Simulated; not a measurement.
Consider the ligand exchange at the In–N bond: `CC(C)[NH][InH][Cl]` + HI → `[Cl][InH][I]` + `CC(C)N`.

Program: an electronic-structure code. Geometries: PBE0-D4/def2-TZVP. ΔE: electronic, gas phase. CCSD(T)/CBS adds triple-zeta CCSD(T) − MP2 to the extrapolated MP2 energy (def2 sets, frozen cores). Functionals use def2-TZVPP. def2 core potentials past Kr. For I, In outer-core shells are correlated without core-valence functions, which leaves a few kJ/mol of doubt a bond. Each species was taken in one conformer, which may not be the lowest.

`CC(C)[NH][InH][Cl]`:

Z-matrix (Å, degrees):
```
C
C 1 1.515
H 1 1.091 2 111.0
H 1 1.096 2 110.6 3 -119.2
H 1 1.094 2 111.3 3 120.1
C 2 1.523 1 110.9 3 58.1
N 2 1.447 1 110.6 3 -177.6
H 2 1.102 1 107.3 3 -59.2
H 6 1.094 2 110.2 1 60.1
H 6 1.094 2 111.2 1 -60.4
H 6 1.093 2 110.9 1 179.6
In 7 1.991 2 130.5 1 -9.1
H 7 1.010 2 113.3 1 -178.8
Cl 12 2.346 7 106.1 2 -173.5
H 12 1.690 7 135.3 2 9.0
```

HI:

Z-matrix (Å, degrees):
```
I
H 1 1.610
```

`[Cl][InH][I]`:

```xyz
4

Cl   -1.533    0.887   -1.359
In   -0.066    0.070    0.243
I     1.901   -1.361   -0.778
H    -0.302    0.404    1.894
```

`CC(C)N`:

Cartesian coordinates in Å:
```
C -1.348 0.325 0.083
C 0.045 -0.254 0.252
C 0.720 -0.475 -1.088
N 0.849 0.676 1.037
H -1.831 0.480 1.051
H -1.293 1.290 -0.427
H -1.981 -0.345 -0.503
H -0.055 -1.236 0.746
H 0.144 -1.168 -1.707
H 1.722 -0.895 -0.962
H 0.816 0.475 -1.621
H 0.435 0.823 1.950
H 1.778 0.303 1.189
```

CCSD(T)/CBS gives -124.4 kJ/mol.

(1) Another level gave -133.4 kJ/mol. Which?
A. PBE0/def2-TZVPP
B. SCS-MP2/def2-TZVPP
C. ωB97M-V/def2-TZVPP
D. PBE0-D4/def2-TZVPP

Largest T1 diagnostic among the species: 0.014.

## Answers

(1) D. PBE0-D4 -133.4, ωB97M-V -127.7, PBE0 -137.9, SCS-MP2/def2-TZVPP -121.9 kJ/mol.

From PBE to PBE0 (25 % exact exchange), in def2-TZVPP and without D4, ΔE moves by −8.6 kJ/mol. In def2-TZVPP, CCSD(T) changes the Hartree–Fock value by +41.4 kJ/mol (the triples alone add +4.8 kJ/mol) and MP2 changes it by +37.6 kJ/mol.

CCSD(T)/CBS has its own doubt, a few kJ/mol and more with outer-core shells, so smaller differences from it don't rank the levels.

Wall-clock times of runs on species here (2 to 15 atoms): PBE0-D4/def2-TZVPP single point (4 runs), 0.35 to 12 s each on 2 to 4 threads, plus one NVIDIA H100 GPU for one of the runs; wB97M-V/def2-TZVPP single point (4 runs), 1.2 to 9 s each on 2 to 4 threads, plus one NVIDIA H100 GPU for one of the runs; PBE0-D4/def2-TZVP relaxation (4 runs), 2 to 61 s each on 2 to 4 threads, plus one NVIDIA H100 GPU for one of the runs; PBE0-D4/def2-TZVP vibrational analysis (3 runs), 3.6 s to 1.7 min each on 2 to 4 threads. They ran on AMD EPYC 7R13 or Arm Neoverse V2 (where recorded). Some hosts and some GPUs were shared with other jobs. The program was a development build.
